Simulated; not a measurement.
Species: the boron ion B2+. Configuration: [He] 2s1 (the NIST ground configuration). All-electron calculation, Dirac Kohn-Sham, PBE, spin-unpolarised, spherical densities, point nucleus. Program: a radial shooting solver on a logarithmic mesh with Libxc functionals.

Unscreened Slater integrals over Kohn-Sham orbitals (hartree). Large and small components are both included. Empty in this configuration: 2p1/2.

F0(2s1/2,2s1/2): 0.55107
F0(2s1/2,1s1/2): 0.77130
G0(2s1/2,1s1/2): 0.063107
F0(2s1/2,2p1/2): 0.55904
G1(2s1/2,2p1/2): 0.34524
F0(1s1/2,1s1/2): 2.8776
F0(1s1/2,2p1/2): 0.79174
G1(1s1/2,2p1/2): 0.092988
F0(2p1/2,2p1/2): 0.57238

Cost: the run behind this took 0.03 s of wall time on one thread (processor not recorded).
